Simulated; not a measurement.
Computed with an electronic-structure code on PBE0-D4/def2-TZVP structures; ΔE is electronic, products minus reactants. CCSD(T)/CBS is the MP2 limit (def2-TZVPP, def2-QZVPP) plus CCSD(T) − MP2 in def2-TZVPP, frozen cores. This one scheme is used for every species. Elements past krypton have def2 core potentials. For Ga, Sb outer-core shells are correlated without core-valence functions, which leaves a few kJ/mol of doubt a bond. Scalar relativity is left out up to krypton. One conformer a species, not always the lowest.

Consider the formal exchange of groups at the Sb–C bond: `[CH3][Sb]([CH3])[OH]` + `[F][GaH2]` → `[CH3][Sb]([OH])[GaH2]` + `CF`.

```csv
species,CCSD(T)/CBS(def2) energy (Eh)
`[CH3][Sb]([CH3])[OH]`,-395.53024
`[F][GaH2]`,-2024.95631
`[CH3][Sb]([OH])[GaH2]`,-2280.79831
`CF`,-139.63461
```

Work out ΔE.

ΔE = (-2280.79831) + (-139.63461) − (-395.53024) − (-2024.95631) = 0.05363 Eh = +140.8 kJ/mol.

Largest T1 diagnostic among the species: 0.014.

In def2-TZVPP, CCSD(T) changes the Hartree–Fock value by +10.1 kJ/mol (the triples alone add +0.9 kJ/mol) and MP2 changes it by +21.0 kJ/mol.

Wall times of runs on species here (4 to 11 atoms): PBE0-D4/def2-TZVPP single point (4 runs), 0.55 to 3.2 s each; CCSD(T)/def2-TZVPP single point (4 runs), 1.5 s to 4.4 min each. They ran on 2 to 4 threads of Arm Neoverse V2 (where recorded). Some hosts were shared, and the program was a development build.
